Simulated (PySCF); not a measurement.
C₂H₅FO₂Si. Atoms are numbered in the order given.

```xyz
11

O      1.3513    -0.9225    -1.3522
C      1.7558    -0.3124    -0.3841
C      0.9986    -0.2153     0.9119
Si    -0.8223     0.2021     0.5883
O     -1.3689    -0.8171    -0.5775
F     -0.8624     1.7529     0.0958
H      2.7352     0.2243    -0.4361
H      1.4856     0.4740     1.6175
H      0.9879    -1.2210     1.3726
H     -1.6689     0.1022     1.7935
H     -0.6518    -1.1018    -1.1744
```

Geometry: B3LYP-D3(BJ)/def2-SVP. The structure was generated by enumeration; whether it is a known compound was not checked. One conformer was computed; it need not be the lowest.

Level of theory: HF/def2-TZVP in PySCF.

ESP charges are fitted to the potential on shells at 1.4 to 2.0 van der Waals radii. Atomic charges (e):

```json
[
 {"atom": "O1", "meta-Löwdin": "-0.49", "IAO": "-0.49", "ESP fit": "-0.59", "Mulliken": "-0.47"},
 {"atom": "C2", "meta-Löwdin": "0.39", "IAO": "0.37", "ESP fit": "0.69", "Mulliken": "0.26"},
 {"atom": "C3", "meta-Löwdin": "-0.52", "IAO": "-0.64", "ESP fit": "-0.85", "Mulliken": "-0.38"},
 {"atom": "Si4", "meta-Löwdin": "1.44", "IAO": "1.60", "ESP fit": "1.12", "Mulliken": "0.96"},
 {"atom": "O5", "meta-Löwdin": "-0.81", "IAO": "-0.87", "ESP fit": "-0.78", "Mulliken": "-0.65"},
 {"atom": "F6", "meta-Löwdin": "-0.57", "IAO": "-0.60", "ESP fit": "-0.38", "Mulliken": "-0.43"},
 {"atom": "H7", "meta-Löwdin": "0.08", "IAO": "0.11", "ESP fit": "0.02", "Mulliken": "0.11"},
 {"atom": "H8", "meta-Löwdin": "0.12", "IAO": "0.15", "ESP fit": "0.21", "Mulliken": "0.13"},
 {"atom": "H9", "meta-Löwdin": "0.14", "IAO": "0.17", "ESP fit": "0.22", "Mulliken": "0.14"},
 {"atom": "H10", "meta-Löwdin": "-0.15", "IAO": "-0.20", "ESP fit": "-0.15", "Mulliken": "-0.06"},
 {"atom": "H11", "meta-Löwdin": "0.37", "IAO": "0.39", "ESP fit": "0.49", "Mulliken": "0.39"}
]
```

Computed Mayer and Wiberg (Löwdin basis) orders of the bonds:
```tsv
bond	Mayer	Wiberg
O1–C2	1.88	2.68
C2–C3	0.97	1.29
C3–Si4	0.92	1.03
Si4–O5	1.15	1.67
Si4–F6	0.94	1.59
C2–H7	0.99	0.88
C3–H8	0.96	0.86
C3–H9	0.93	0.82
Si4–H10	0.98	0.92
O5–H11	0.82	0.97
```
